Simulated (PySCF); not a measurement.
Structure problem from calculated spectra and properties.

Elements present: C, H, N and Si. Monoisotopic mass: 101.0661 u.

| Item | Value |
| --- | --- |
| UV, strongest line | among the 10 lowest singlet transitions: S4 at 7.46 eV (166 nm, f = 0.243) [TDDFT CAM-B3LYP/def2-SVPD] |
| 1H NMR | chemical shifts (computed TMS as zero) by class: 8.65 (1 H), 4.91 (3 H), 2.34 (2 H), 1.67 (2 H), 0.87 (3 H) ppm [GIAO PBE/pcSseg-1] |
| Polarisability | 86.5 au [CAM-B3LYP/def2-SVPD] |
| 13C NMR | chemical shifts (computed TMS as zero) by class: 188.2 (1 C), 49.7 (1 C), 22.8 (1 C), 15.6 (1 C) ppm [GIAO PBE/pcSseg-1] |
| UV, first state | lowest singlet excitation: 4.38 eV (283 nm, f = 0.000) [TDDFT CAM-B3LYP/def2-SVPD] |
| Rotational structure | rotational constants A, B, C: 6.824, 1.135, 1.041 GHz [PBE0-D3(BJ)/def2-SVP] |
| Valence photoelectron | vertical ionisation energy: 9.08 eV [ΔSCF CAM-B3LYP/def2-SVPD] |

The electronic properties come from PySCF, for the isolated species, density fitting. Levels stand in brackets. The structure is a single PBE0-D3(BJ)/def2-SVP conformer in the gas phase; no vibrational or solvent corrections. NMR values are class means; diastereotopic atoms form classes of their own.

Question: Which formula fits the mass and the elements?

Answer: C4H11NSi (calculated 101.0661). No other formula that holds each of these elements comes within 0.0003 u with a fitting electron parity and a possible valence count.

Question: Propose a structure and show how it fits.

Answer: Numbering: `[CH3:1][CH2:2][CH2:3]/[CH:4]=[N:5]/[SiH3:6]`. Its formula, C4H11NSi, gives 1 degree of unsaturation: 0 rings and 1 π bond in the structure found. 4 carbons fall into 4 classes; from least to most shielded: C=N carbon [C4] (188.2 ppm), chain CH2 carbon [C3] (49.7 ppm), chain CH2 carbon [C2] (22.8 ppm), methyl carbon [C1] (15.6 ppm). Hydrogen classes from least to most shielded: 1 H on a C=N carbon, C4 (8.65 ppm), 3 H on an SiH3 silicon, Si6 (4.91 ppm), 2 H on a chain CH2 carbon, C3 (2.34 ppm), 2 H on a chain CH2 carbon, C2 (1.67 ppm), 3 H on a methyl carbon, C1 (0.87 ppm). The first electron is taken from the HOMO, whose largest Löwdin shares are 0.57 on the C=N nitrogen, 0.14 on the C=N carbon, 0.09 on the SiH3 silicon and 0.07 on a chain CH2 carbon. The optimised geometry has point group C1 and is an asymmetric top. Structure: `CCC/C=N/[SiH3]`. Computed isomers that give other values at the same levels: `CN1CCC[SiH2]1` (rotational constant A: 4.200 GHz; this holds for the one conformer computed); `CN([SiH3])C1CC1` (lowest singlet excitation: 6.08 eV (204 nm, f = 0.016)); `CN[C@@H]1CC[SiH2]1` (rotational constant A: 4.709 GHz; this holds for the one conformer computed). The assignments are read from this structure; whether some other isomer fits the data as well wasn't checked.

Conformer computed: `[CH3:1][CH2:2][CH2:3]/[CH:4]=[N:5]/[SiH3:6]`: C1–C2–C3–C4 65°, C2–C3–C4–N5 -124°.

Wall times with 17 atoms in the input: PBE/pcSseg-1 NMR shielding, 18 s; PBE0-D3(BJ)/def2-SVP geometry optimisation (3 runs), 28 s to 2.7 min each; TDDFT CAM-B3LYP/def2-SVPD (2 runs), 53 to 66 s each. They ran on one thread of AMD EPYC 9R45 or Intel Xeon at 2.5 GHz (where recorded). This isn't a like-for-like benchmark. Some hosts were shared with other jobs.
